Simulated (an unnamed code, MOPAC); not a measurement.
cubic cage (HSiO1.5)7(benzylSiO1.5), neutral singlet in the gas phase. 

Cartesian coordinates (Å):
```xyz
41

Si     0.5230     0.7632     1.0023
Si    -1.9749     2.6798     1.0914
Si    -3.9427     0.1494     1.1060
Si    -1.4269    -1.7865     1.0104
Si     0.4254     0.7859    -2.2126
Si    -2.0821     2.7155    -2.1193
Si    -4.0362     0.1988    -2.0778
Si    -1.5033    -1.7497    -2.1727
O     -0.4946     2.0096     1.4389
O     -0.2253    -0.6880     1.3164
O      0.8638     0.8846    -0.6193
O     -3.1816     1.5895     1.4260
O     -2.0401     3.1161    -0.5089
O     -2.9025    -1.1160     1.3801
O     -4.4570     0.1232    -0.4730
O     -1.3981    -2.2344    -0.5881
O     -0.6484     2.0058    -2.5666
O     -0.2776    -0.6862    -2.5223
O     -3.3409     1.6707    -2.4062
O     -2.9726    -1.0229    -2.4412
H     -2.1619     3.8844     1.9316
H     -5.1156     0.0120     1.9982
H     -1.2199    -2.9860     1.8530
H      1.6251     0.9397    -3.0655
H     -2.2817     3.9438    -2.9206
H     -5.2541     0.0441    -2.9043
H     -1.3818    -2.9353    -3.0501
C      2.1134     0.8493     1.9700
C      3.0586    -0.2309     1.5031
C      2.9948    -1.5313     2.0456
C      3.8283    -2.5518     1.5653
C      4.7383    -2.2927     0.5283
C      4.8057    -1.0041    -0.0246
C      3.9713     0.0149     0.4564
H      1.8615     0.7406     3.0453
H      2.5457     1.8613     1.8290
H      2.2743    -1.7450     2.8505
H      3.7647    -3.5591     2.0047
H      5.3925    -3.0930     0.1511
H      5.5137    -0.7893    -0.8397
H      4.0202     1.0203     0.0098
```
Charge 0, multiplicity 1.

All levels are single points at this geometry (PBE-D3(BJ)/def2-SVP); Pople sets use spherical d functions. Orbital energies aren't observables, and empty levels follow the basis.

PM7 in MOPAC gives gap (eV) = 8.96.

Task: Estimate the gap (eV) from each of these levels: PBE-D3(BJ)/def2-SVP in the unnamed code; PBE0-D3(BJ)/def2-SVP in the unnamed code; AM1 in MOPAC; PM3 in MOPAC; PM6 in MOPAC.

Result: 
```json
[
 {"level": "PBE-D3(BJ)/def2-SVP in the unnamed code", "gap (eV)": "4.76"},
 {"level": "PBE0-D3(BJ)/def2-SVP in the unnamed code", "gap (eV)": "6.65"},
 {"level": "AM1 in MOPAC", "gap (eV)": "9.48"},
 {"level": "PM3 in MOPAC", "gap (eV)": "8.77"},
 {"level": "PM6 in MOPAC", "gap (eV)": "8.69"}
]
```
